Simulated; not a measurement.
(Me2In-mu-OH)3 (C6H21In3O3), relaxed as a singlet with RKS PBE0-D4/def2-SVP, starting from the GFN2-xTB geometry. Force threshold 0.03 eV/Å.

In the def2 sets In takes a core potential; there is no spin–orbit coupling.

Start:

```xyz
33

In    1.5719   -0.4655   -1.6850
C     0.8175   -0.9464   -3.7313
C     3.2558   -0.1002   -0.2972
O     0.2988   -1.8810   -0.5557
In   -0.8053   -1.7468    1.3580
C    -2.6863   -2.7657    0.7201
C     0.8696   -1.5634    2.7942
O    -1.5330    0.3330    1.1681
In   -0.6341    2.2107    0.4197
C    -2.4200    3.0286   -0.6404
C     1.0055    2.5019    1.8771
O     0.3994    1.3801   -1.3484
H    -0.2717   -0.9071   -3.7365
H     1.2087   -0.2235   -4.4431
H     1.1449   -1.9421   -4.0207
H     3.6881   -1.0431    0.0298
H     4.0148    0.5083   -0.7835
H     2.8335    0.4396    0.5462
H    -0.2548   -2.3449   -1.1884
H    -3.0380   -2.3370   -0.2183
H    -3.4472   -2.6337    1.4857
H    -2.5000   -3.8284    0.5850
H     1.7450   -1.2665    2.2224
H     1.0525   -2.5184    3.2809
H     0.6258   -0.8102    3.5398
H    -2.4357    0.2914    0.8433
H    -2.8709    2.2540   -1.2605
H    -3.1476    3.3765    0.0886
H    -2.1203    3.8644   -1.2680
H     0.6976    3.1981    2.6538
H     1.8863    2.8833    1.3655
H     1.2092    1.5274    2.3135
H    -0.1602    1.5266   -2.1148
```

Estimate the energy that the relaxation releases and the steps that it takes.

36.1 kJ/mol, in 7 steps; 2.8 min on 4 threads of Arm Neoverse V2 on a shared host. The force fell under the threshold at step 5, but the optimiser went on and released 0.003 eV more. No frequencies were taken in this run, so the end may be a saddle point.

Does the start keep its bonding?

By distances, no bond broke or formed. The bond that changes most is In1–C2, from 2.23 to 2.16 Å (atoms count from 1).

Predict the relaxed structure.


```xyz
33

In    1.461   -0.444   -1.686
C     1.166   -0.943   -3.771
C     3.100   -0.160   -0.325
O     0.117   -1.828   -0.685
In   -0.844   -1.700    1.258
C    -2.592   -2.950    1.005
C     0.774   -1.472    2.656
O    -1.660    0.296    0.994
In   -0.694    2.135    0.362
C    -2.341    3.289   -0.435
C     0.927    2.405    1.748
O     0.219    1.318   -1.432
H     0.091   -0.978   -4.011
H     1.643   -0.196   -4.423
H     1.605   -1.925   -4.002
H     3.448   -1.131    0.060
H     3.941    0.340   -0.828
H     2.778    0.464    0.520
H    -0.433   -2.299   -1.321
H    -3.132   -2.676    0.084
H    -3.280   -2.835    1.856
H    -2.309   -4.011    0.937
H     1.666   -1.097    2.133
H     1.023   -2.434    3.127
H     0.495   -0.758    3.444
H    -2.579    0.260    0.704
H    -2.946    2.676   -1.123
H    -2.995    3.650    0.373
H    -1.970    4.165   -0.989
H     0.647    3.107    2.546
H     1.810    2.801    1.226
H     1.187    1.440    2.207
H    -0.322    1.490   -2.211
```
Bond lengths (bridged metal pairs left out): 6 × In–O 2.17 Å; 6 × C–In 2.15 to 2.16 Å; 18 × C–H 1.10 Å; 3 × H–O 0.96 Å.
